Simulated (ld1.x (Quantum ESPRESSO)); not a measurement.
## Logarithmic derivatives: Pa (Z = 91), TM semilocal

```
Element                 : Pa (Z = 91)
Generator               : ld1.x (Quantum ESPRESSO) 7.5
Type                    : norm-conserving Troullier–Martins (semilocal form)
Functional              : PBE
Relativity              : non-relativistic
Frozen core             : [Rn]
Valence charge          : 5
Reference configuration : 5f1 6d2 7s2 7p0
Partial waves           : 7s (bound): rc 3.65 bohr; 7p (bound, empty): rc 4.05 bohr; 6d (bound): rc 3.35 bohr; 5f (bound): rc 1.15 bohr
Local potential         : the f channel
Core correction         : none
```

The phase is arctan(r·u′/u) with u = r·R(r), unwrapped; energies in Ry, scanned from -3 to 5 Ry. A pole is an energy at which the radial function vanishes at the test radius. The pseudo phase is shifted by a multiple of π to meet the all-electron one at the reference energy, and phase errors are pseudo minus all-electron; the curves can meet again beyond the range given. Levels narrower than the energy grid can be missing from the lists of poles. n/a: not evaluated, since a narrow level or a reset projector energy made the automatic matching unsafe.

```tsv
channel	radius (bohr)	reference energy (Ry)	poles, all-electron	poles, pseudo	unbroken range about the reference energy with phases within 0.05 rad	phase error 1 Ry above the reference energy (rad)
s	4.41	-0.26	0.51, 3.94	0.45, 2.29, 4.81	n/a	n/a
p	4.41	-0.11	-1.72, 1.05, 4.63	0.78, 2.56	-1.6 to 0.6	-0.084
d	4.41	-0.34	-0.20, 2.20	-0.20, 2.10	below 0.7	-0.045
f	4.41	-0.89	1.42, 4.19	1.42, 4.19	n/a	n/a
```

Phases in the s channel:

| E (Ry) | all-electron | pseudo |
| --- | --- | --- |
| -3.00 | 1.424 | -1.715 |
| -2.76 | 1.356 | -1.723 |
| -2.52 | -1.727 | -1.732 |
| -2.28 | -1.739 | -1.742 |
| -2.04 | -1.753 | -1.756 |
| -1.80 | -1.770 | -1.772 |
| -1.56 | -1.792 | -1.795 |
| -1.32 | -1.824 | -1.827 |
| -1.08 | -1.872 | -1.875 |
| -0.84 | -1.958 | -1.962 |
| -0.60 | -2.162 | -2.167 |
| -0.36 | -2.949 | -2.951 |
| -0.12 | -4.205 | -4.208 |
| 0.12 | -4.540 | -4.548 |
| 0.36 | -4.665 | -4.679 |
| 0.60 | -4.737 | -4.761 |
| 0.84 | -4.793 | -4.840 |
| 1.08 | -4.849 | -4.961 |
| 1.32 | -4.920 | -5.361 |
| 1.56 | -5.038 | -7.226 |
| 1.80 | -5.326 | -7.668 |
| 2.04 | -6.368 | -7.786 |
| 2.28 | -7.323 | -7.852 |
| 2.52 | -7.582 | -7.906 |
| 2.76 | -7.687 | -7.967 |
| 3.00 | -7.746 | -8.069 |
| 3.24 | -7.784 | -8.383 |
| 3.48 | -7.813 | -10.126 |
| 3.72 | -7.836 | -10.725 |
| 3.96 | -7.856 | -10.856 |
| 4.20 | -7.875 | -10.916 |
| 4.44 | -7.893 | -10.954 |
| 4.68 | -7.913 | -10.982 |
| 4.92 | -7.937 | -11.006 |

Cost: the run behind this took 1.6 s (wall time) on one thread (processor not recorded).
